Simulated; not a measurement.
Q: Charge is removed step by step from the 7s1/2 level of neutral mendelevium, starting from [Rn] 5f13 7s2. Code: a radial shooting solver on a logarithmic mesh with Libxc functionals. Model: Dirac Kohn-Sham, PBE, spin-unpolarised, spherical densities, point nucleus; open shells fill j = l - 1/2 first. At the starting occupation the eigenvalue is -4.106 eV. Estimate the energy to remove one whole electron from this level, the eigenvalue at the end, and how far E(n) bends from a straight line.

A: Delta-SCF 6.833 eV; final eigenvalue -9.695 eV; the deviation from the straight line is -0.699 eV at 0.5 electron removed, the largest on the grid computed. Slater's transition state (half an electron removed) gives 6.800 eV. Integrating minus the eigenvalue over the occupation (Janak's theorem) gives 6.833 eV. The mean slope of the eigenvalue, de/dn, is 5.59 eV per electron. Ionisation energy of Md in the NIST Atomic Spectra Database: 6.6 eV (semi-empirical).

Beside tabulated values, note that spin-unpolarised runs miss the spin-polarisation part of the exchange energy of open shells.

Run times: 11 timed runs behind this needed 0.23 to 0.26 s of wall time each (median 0.25 s), on one thread (processor not recorded).
